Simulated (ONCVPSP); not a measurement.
**indium: ONCV pseudisation with PBE, scalar-relativistic reference atom.**

In (Z = 49), optimised norm-conserving Vanderbilt (ONCV), made with ONCVPSP 4.0.1 (PBE, scalar-relativistic). Core [Kr], reference 4d10 5s2 5p1. Waves: 5s: rc 2.25 bohr, ncon 4, nbas 7, qcut 3.4 1/bohr, 2 projectors, debl 2.9 Ha; 5p: rc 3.00 bohr, ncon 4, nbas 8, qcut 2.4 1/bohr, 1 projector; 4d: rc 1.70 bohr, ncon 3, nbas 8, qcut 10.2 1/bohr, 2 projectors, debl 3.4 Ha. Local part: polynomial inside 1.25 bohr (lpopt 5, dvloc0 0 Ha). Core correction: Teter function, fcfact 4.5, rcfact 1.7.

Q: Is a potential produced?

A: No. ONCVPSP 4.0.1 stopped with "ERROR pspot: first pseudo wave function has node, program will stop": the optimised pseudo-wave of the first projector has a node, so the radial equation cannot be inverted for a potential. It happened in the s channel.

Timing: the ONCVPSP run behind this lasted 0.35 s of wall time on one thread (processor not recorded).
